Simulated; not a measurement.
Species: the argon ion Ar3+. Configuration: [Ne] 3s2 3p3. All-electron calculation, non-relativistic Kohn-Sham, LDA (Slater exchange, Perdew-Zunger correlation), spin-polarised, spherical densities, point nucleus; open shells are filled with parallel spins first. Program: a radial shooting solver on a logarithmic mesh with Libxc functionals.

Normalised radial functions P(r) = r R(r), r in bohr:

```
   r/bohr * 3p up (the largest magnitude, 0.907, reaches the edge; | marks zero)
 0.005701                             *
  0.00719                             *
  0.00914                             *
  0.01153                             *
  0.01465                             *
  0.01848                             |*
  0.02349                             |*
  0.02963                             |*
  0.03766                             | *
   0.0475                             |  *
  0.06038                             |   *
  0.07614                             |     *
   0.0968                             |       *
   0.1221                             |         *
   0.1552                             |           *
   0.1957                             |             *
   0.2488                             |             *
   0.3138                             |          *
   0.3989                             |     *
   0.5071                           * |
   0.6395                  *          |
   0.8129         *                   |
    1.025   *                         |
    1.303  *                          |
    1.644      *                      |
    2.089              *              |
    2.635                     *       |
     3.35                          *  |
    4.224                            *|
```

3p up: eigenvalue -51.454 eV, 1 radial node at r = 0.484 bohr, <r> = 1.39 bohr, 90 % of the charge inside 2.10 bohr.

Timing: the calculation behind this needed 0.09 s of wall time on one thread (processor not recorded).
